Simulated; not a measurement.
A set of 12 reactions (redistribution), with CCSD(T)/CBS values in kJ/mol:

```tsv
reaction	ΔE
`S[SiH](S)Cl` + `C[SiH](F)CCl` → `S[SiH](Cl)CCl` + `C[SiH](F)S`	-7.6
`[CH3][GaH][O]CO` + `BC(=N)F` → `[CH3][GaH][C](=N)F` + `BOCO`	-58.2
`FC[SiH2][SnH2][F]` + `[F][SnH3]` → `[F][SnH2][F]` + `FC[SiH2][SnH3]`	-11.4
`CCB(S)O[SiH3]` + `C=C[Si](N)(O)F` → `CCB(O)S` + `C=C[Si](N)(F)O[SiH3]`	-17.3
`CS[CH](O)[InH2]` + `B[SiH2]C[SiH3]` → `B[SiH2][CH2][InH2]` + `CSC(O)[SiH3]`	7.7
`C[SiH]([AlH2])N[SiH3]` + `C[SiH](O)F` → `C[SiH](C)[AlH2]` + `O[SiH](F)N[SiH3]`	0.2
`O[SiH](O)O[SiH](O)F` + `[CH3][SbH][CH3]` → `C[Si@H](O)O[Si@@H](O)F` + `[CH3][SbH][OH]`	81.1
`C#[C][GeH2][NH2]` + `[F][GeH2][CH2]Cl` → `[NH2][GeH2][CH2]Cl` + `C#[C][GeH2][F]`	-0.5
`[SiH3]NBS` + `C[O][SnH2][SeH]` → `[SiH3]NB[SeH]` + `C[O][SnH2][SH]`	28.7
`S[SiH2]BCl` + `CO[SiH](O)F` → `O[SiH](F)[SiH2]S` + `COBCl`	-33.2
`N[SiH](O)C=S` + `N[SiH](Cl)BO` → `N[Si@H](Cl)[Si@@H](N)O` + `OBC=S`	-25.3
`Cl[SiH2][ZnH]` + `CCO[SiH2]Cl` → `Cl[SiH2]O[SiH2]Cl` + `C[CH2][ZnH]`	-150.5
```

Gas-phase electronic energies from the program, PBE0-D4/def2-TZVP geometries. CCSD(T)/CBS adds triple-zeta CCSD(T) − MP2 to the extrapolated MP2 energy (def2 sets, frozen cores). Functionals use def2-TZVPP. B3LYP here is the variant with VWN-RPA as its local correlation; programs differ in this. def2 core potentials past Kr. For Ga, Ge, In, Sb, Se, Sn outer-core shells are correlated without core-valence functions, which leaves a few kJ/mol of doubt a bond. Scalar relativity is left out up to krypton. One conformer a species, not always the lowest. Close contacts that the SMILES don't draw, and that count in the energies: O···Ga 2.20 Å in `[CH3][GaH][O]CO`; In···S 2.82 Å in `CS[CH](O)[InH2]`; H···Al 2.00 Å in `C[SiH]([AlH2])N[SiH3]`.

Question: Give the mean, mean absolute and largest difference (level minus CCSD(T)/CBS, kJ/mol) for: PBE-D4, PBE0-D4, B3LYP-D4, ωB97M-V, PBE, r2SCAN, PBE0, B3LYP, HF/def2-TZVPP, MP2/def2-TZVPP, CCSD/def2-TZVPP, MP2/def2-QZVPP, SCS-MP2/def2-QZVPP, CCSD/CBS(def2). (Best estimate.)

Answer: Computed: 
```json
{"level": "PBE-D4", "mean": "-0.2", "mean absolute": "7.8", "largest": "24.2"}
{"level": "PBE0-D4", "mean": "0.4", "mean absolute": "5.1", "largest": "19.0"}
{"level": "B3LYP-D4", "mean": "-0.5", "mean absolute": "3.8", "largest": "8.9"}
{"level": "ωB97M-V", "mean": "-0.1", "mean absolute": "2.3", "largest": "6.6"}
{"level": "PBE", "mean": "-0.1", "mean absolute": "7.9", "largest": "26.9"}
{"level": "r2SCAN", "mean": "0.7", "mean absolute": "3.4", "largest": "8.1"}
{"level": "PBE0", "mean": "0.5", "mean absolute": "5.1", "largest": "21.4"}
{"level": "B3LYP", "mean": "-0.4", "mean absolute": "5.0", "largest": "13.5"}
{"level": "HF/def2-TZVPP", "mean": "1.3", "mean absolute": "6.5", "largest": "-19.6"}
{"level": "MP2/def2-TZVPP", "mean": "-0.9", "mean absolute": "2.7", "largest": "-14.5"}
{"level": "CCSD/def2-TZVPP", "mean": "0.1", "mean absolute": "1.9", "largest": "6.2"}
{"level": "MP2/def2-QZVPP", "mean": "-1.0", "mean absolute": "2.2", "largest": "-15.9"}
{"level": "SCS-MP2/def2-QZVPP", "mean": "-0.7", "mean absolute": "2.0", "largest": "-9.9"}
{"level": "CCSD/CBS(def2)", "mean": "0.1", "mean absolute": "1.3", "largest": "-3.0"}
```

The largest T1 diagnostic in the set is 0.016, for `OBC=S` (customary mark 0.02).

CCSD(T)/CBS is a level of theory with its own doubt, and the functionals carry their triple-zeta basis error, so these figures describe this set and don't rank the functionals.

Wall times of runs on species here (5 to 15 atoms): PBE-D4/def2-TZVPP single point (48 runs), 0.85 to 9.5 s each on 2 to 4 threads, plus one NVIDIA H100 GPU for 7 of the runs; B3LYP-D4/def2-TZVPP single point (48 runs), 1.2 to 13 s each on 2 to 4 threads, plus one NVIDIA H100 GPU for 7 of the runs; B97M-V/def2-TZVPP single point (28 runs), 2.3 to 19 s each on 2 to 4 threads; MP2/def2-QZVPP single point (46 runs), 3.6 to 43 s each on 2 to 4 threads, plus one NVIDIA H100 GPU for 11 of the runs; PBE0-D4/def2-TZVP relaxation (48 runs), 4.6 s to 2.8 min each on 2 to 4 threads, plus one NVIDIA H100 GPU for 10 of the runs; PBE0-D4/def2-TZVP vibrational analysis (28 runs), 9.5 s to 7.6 min each on 2 to 4 threads, plus one NVIDIA H100 GPU for one of the runs. They ran on various AMD EPYC, Arm Neoverse and Intel Xeon processors (where recorded). Some hosts and some GPUs were shared, and the program was a development build.
